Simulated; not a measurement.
The numbers below are computed, except where a source is named.
Ionisation ladder of thorium, from Th XXIII to Th XLIV. Each ion is in the ground configuration listed by NIST, and IE = E(next ion) - E(this ion). Level of theory: Dirac Kohn-Sham, exchange-only PBE, spin-unpolarised, spherical densities, finite nucleus; open shells fill j = l - 1/2 first; Fermi nuclear charge, rms radius 5.7848 fm (a radial shooting solver on a logarithmic mesh with Libxc functionals).

species              configuration  E (hartree)  IE, Delta-SCF (eV)  IE, NIST (eV)    kind  error (eV)
Th XXIII                 [Xe] 4f14  -26341.3183              631.52            650  theory       -18.5
Th XXIV     [Kr] 4d10 4f14 5s2 5p5  -26318.1104              662.35            680  theory       -17.7
Th XXV      [Kr] 4d10 4f14 5s2 5p4  -26293.7695              693.46            720  theory       -26.5
Th XXVI     [Kr] 4d10 4f14 5s2 5p3  -26268.2853              724.84            750  theory       -25.2
Th XXVII    [Kr] 4d10 4f14 5s2 5p2  -26241.6477              818.63            830  theory       -11.4
Th XXVIII   [Kr] 4d10 4f14 5s2 5p1  -26211.5638              853.09            870  theory       -16.9
Th XXIX         [Kr] 4d10 4f14 5s2  -26180.2134              950.90            970  theory       -19.1
Th XXX          [Kr] 4d10 4f14 5s1  -26145.2684              986.77           1010  theory       -23.2
Th XXXI             [Kr] 4d10 4f14  -26109.0052              1150.8           1090  theory       +60.8
Th XXXII            [Kr] 4d10 4f13  -26066.7152              1211.4           1160  theory       +51.4
Th XXXIII           [Kr] 4d10 4f12  -26022.1961              1273.2           1240  theory       +33.2
Th XXXIV            [Kr] 4d10 4f11  -25975.4069              1336.1           1310  theory       +26.1
Th XXXV             [Kr] 4d10 4f10  -25926.3074              1400.0           1380  theory       +20.0
Th XXXVI             [Kr] 4d10 4f9  -25874.8573              1465.1           1460  theory        +5.1
Th XXXVII            [Kr] 4d10 4f8  -25821.0173              1531.2           1530  theory        +1.2
Th XXXVIII           [Kr] 4d10 4f7  -25764.7480              1598.3           1600  theory        -1.7
Th XXXIX             [Kr] 4d10 4f6  -25706.0107              1679.6           1680  theory        -0.4
Th XL                [Kr] 4d10 4f5  -25644.2855              1749.5           1760  theory       -10.5
Th XLI               [Kr] 4d10 4f4  -25579.9922              1820.4           1830  theory        -9.6
Th XLII              [Kr] 4d10 4f3  -25513.0925              1892.4           1910  theory       -17.6
Th XLIII             [Kr] 4d10 4f2  -25443.5483              1965.4           1980  theory       -14.6
Th XLIV              [Kr] 4d10 4f1  -25371.3223              2039.4           2060  theory       -20.6

Reference values: NIST Atomic Spectra Database (exp. = measured, semi-emp. = semi-empirical, theory = theoretical value adopted there). The ionisation energy per charge of the ion left behind rises most, in proportion, at Th XXXI ([Kr] 4d10 4f14), from 32.892 to 37.122 eV. Spin polarisation and multiplet splitting are left out, so open shells lie too high by an amount that depends on their filling.

Beside tabulated values, note that spin-unpolarised runs miss the spin-polarisation part of the exchange energy of open shells.

Run times: 23 timed runs behind this needed 0.09 to 0.12 s of wall time each (median 0.1 s), on one thread (processor not recorded).
